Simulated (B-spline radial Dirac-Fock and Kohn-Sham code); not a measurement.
At⁴⁺: non-radiative channels of the 4d5/2 vacancy

System: the At⁴⁺ ion, configuration [Xe] 4f14 5d10 6s2 6p1.

Method: independent-particle radiative and Coulomb Auger rates from relativistic LDA hole-state orbitals, with Dirac-Fock energies. Computed with a radial finite-basis atomic code. Kinetic energies are configuration averages from the vacuum level; the two-hole energies are estimated from single-hole states.

```tsv
transition	kinetic energy (eV)	width (meV)	share (%)
N5-N6N7	9.71	364	5.8
N5-N7N7	16.87	454	7.2
N5-N7O1	28.08	674	10.8
N5-N7O2	81.00	713	11.4
N5-N6O3	105.9	99.7	1.6
N5-N7O3	112.3	706	11.3
N5-N6O5	189.7	618	9.9
N5-N7O4	191.6	613	9.8
N5-N7O5	196.1	1140	18.2
N5-N7P1	228.4	122	1.9
```

Coster-Kronig rates are the weakest part of this model and often come out 1.5 to 2.5 times too large. Channels within a few eV of threshold rest on estimated energies and may be closed in reality. The listed channels hold 88 % of the non-radiative rate. Summed by principal shells, of 6.27 eV in all: NNO 75.5 %, NNN 13.4 %, NOO 8.0 %, NNP 2.8 %, NOP 0.3 %.
